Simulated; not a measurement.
Rg, 111 electrons, occupied as [Rn] 5f14 6d10 7s1 (a chosen configuration; the ground configuration is not known).

All-electron calculation, scalar-relativistic Kohn-Sham, TASK exchange with Perdew-Wang LDA correlation, spin-polarised, spherical densities, finite nucleus; open shells are filled with parallel spins first (spin-orbit coupling, left out, can overturn this in heavy ions); meta-GGA in the generalised Kohn-Sham scheme; Fermi nuclear charge, rms radius 6.05 fm (estimated from 0.836 A^(1/3) + 0.57 fm). Program: a radial shooting solver on a logarithmic mesh with Libxc functionals.

Energy parts (eV):
total: -1245888.13
kinetic: 1636052.43
electron-nucleus: -3309564.96
Hartree: 445730.82
exchange-correlation: -18106.42

Orbitals (lengths in bohr, moments of r in powers of bohr):
| orbital | occ. | eigenvalue (eV) | <r^2> |
|---|---|---|---|
| 1s up | 1 | -187702.4 | 0.0001453 |
| 1s down | 1 | -187702.4 | 0.0001453 |
| 2s up | 1 | -38087.62 | 0.002115 |
| 2s down | 1 | -38087.62 | 0.002115 |
| 2p up | 3 | -28806.78 | 0.002182 |
| 2p down | 3 | -28806.78 | 0.002182 |
| 3s up | 1 | -10197.70 | 0.01375 |
| 3s down | 1 | -10197.69 | 0.01375 |
| 3p up | 3 | -7714.295 | 0.01641 |
| 3p down | 3 | -7714.286 | 0.01641 |
| 3d up | 5 | -6171.931 | 0.01401 |
| 3d down | 5 | -6171.926 | 0.01401 |
| 4s up | 1 | -2901.596 | 0.06151 |
| 4s down | 1 | -2901.579 | 0.06151 |
| 4p up | 3 | -2095.484 | 0.07752 |
| 4p down | 3 | -2095.462 | 0.07752 |
| 4d up | 5 | -1506.534 | 0.08365 |
| 4d down | 5 | -1506.513 | 0.08365 |
| 4f up | 7 | -954.8270 | 0.07585 |
| 4f down | 7 | -954.8104 | 0.07585 |
| 5s up | 1 | -743.6651 | 0.2393 |
| 5s down | 1 | -743.6436 | 0.2392 |
| 5p up | 3 | -475.9865 | 0.3204 |
| 5p down | 3 | -475.9623 | 0.3204 |
| 5d up | 5 | -261.5896 | 0.4131 |
| 5d down | 5 | -261.5553 | 0.4131 |
| 5f up | 7 | -64.1299 | 0.6229 |
| 5f down | 7 | -64.1019 | 0.6228 |
| 6s up | 1 | -130.1003 | 1.017 |
| 6s down | 1 | -130.1057 | 1.017 |
| 6p up | 3 | -58.5681 | 1.637 |
| 6p down | 3 | -58.5737 | 1.628 |
| 6d up | 5 | -6.7340 | 4.017 |
| 6d down | 5 | -6.1544 | 3.840 |
| 7s up | 1 | -9.6017 | 7.023 |

The highest occupied level is 6d down at -6.154 eV. The density falls to 0.001 e/bohr^3 at r = 4.25 bohr. The spin density at the nucleus is 1664 e/bohr^3 (1s 7, 2s 3, 3s 0, 4s -1, 5s 2, 6s 14, 7s 1640). The electron density at the nucleus is 3.723e+07 e/bohr^3 (large components only). Summed over all electrons, <r^2> = 76.16 bohr^2, which gives a Langevin (diamagnetic) susceptibility term of -60.3 x 10^-6 cm^3/mol.

Empty levels of this run are not shown, since the potential may be unsettled where no density lies.

Time and hardware: the calculation behind this took 0.34 s on one thread (processor not recorded).
